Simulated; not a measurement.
Reactions of C2H6AlN, SMILES `[CH3][AlH][CH]=N`.

Gas-phase electronic energies from the program, PBE0-D4/def2-TZVP geometries. CCSD(T)/CBS is the MP2 limit (def2-TZVPP, def2-QZVPP) plus CCSD(T) − MP2 in def2-TZVPP, frozen cores. This one scheme is used for every species. DFT in def2-TZVPP. B3LYP here is the variant with VWN-RPA as its local correlation; programs differ in this. def2 core potentials past Kr. For Br, Ge, Sb, Se, Sn outer-core shells are correlated without core-valence functions, which leaves a few kJ/mol of doubt a bond. Scalar relativity is left out up to krypton. Each species was taken in one conformer, which may not be the lowest.

```
                                                                reaction  PBE0-D4 (kJ/mol)  B2PLYP (kJ/mol)  MP2/CBS(def2) (kJ/mol)  B3LYP-D4 (kJ/mol)
                `[CH3][AlH][CH]=N` + `FBCF` → `CC(F)BF` + `N=[CH][AlH2]`                38               37                      39                 38
             `[CH3][AlH][CH]=N` + `CNC=O` → `CN(C=N)C=O` + `[CH3][AlH2]`               -15               -9                     -11                -11
                         `[CH3][AlH][CH]=N` + H₂ → `[CH3][AlH2]` + `C=N`               -27              -29                     -20                -25
  `[CH3][AlH][CH]=N` + `[SiH3][SbH2]` → `[CH3][AlH][SiH2][SbH2]` + `C=N`               -50              -26                     -38                -32
              `[CH3][AlH][CH]=N` + `N=C=O` → `[CH3][AlH][N]=C=O` + `C=N`              -159             -167                    -168               -163
                     `[CH3][AlH][CH]=N` + HBr → `[CH3][AlH][Br]` + `C=N`              -182             -183                    -189               -179
  `[CH3][AlH][CH]=N` + `C=[N][GeH3]` → `C/C=[N]\[GeH3]` + `N=[CH][AlH2]`                28               32                      31                 29
              `[CH3][AlH][CH]=N` + `C[SeH]` → `C[Se]C=N` + `[CH3][AlH2]`                 5                9                       6                  7
  `[CH3][AlH][CH]=N` + `[SiH3][SnH3]` → `[CH3][AlH][SiH2][SnH3]` + `C=N`               -32              -18                     -20                -20
`[CH3][AlH][CH]=N` + `C[SiH2][SnH3]` → `[CH3][AlH][SnH3]` + `C[SiH2]C=N`               -18              -17                     -15                -15
```

Task: Give the CCSD(T)/CBS values in the same order. (Best estimate.)

Result: the program gave: 36, -6, -24, -39, -163, -183, 31, 13, -24, -16 kJ/mol.

Largest T1 diagnostic: 0.018, for `N=C=O`.

Wall-clock times of runs on species here (2 to 13 atoms): PBE0-D4/def2-TZVPP single point (24 runs), 0.05 to 4.4 s each on 2 to 4 threads; B3LYP-D4/def2-TZVPP single point (24 runs), 0.1 to 7 s each on 2 to 4 threads; CCSD(T)/def2-QZVPP single point (7 runs), 0.15 s to 6.2 min each on 2 threads, plus one NVIDIA H100 GPU for 2 of the runs; MP2/def2-QZVPP single point (17 runs), 7.5 to 41 s each on 2 to 4 threads; CCSD(T)/def2-TZVPP single point (24 runs), 0.1 s to 7.7 min each on 2 to 4 threads, plus one NVIDIA H100 GPU for one of the runs; PBE0-D4/def2-TZVP vibrational analysis (20 runs), 0.15 s to 3.7 min each on 2 to 4 threads. They ran on various AMD EPYC, Arm Neoverse and Intel Xeon processors (where recorded). Some hosts and some GPUs were shared, so the times are rough. The program was a development build.
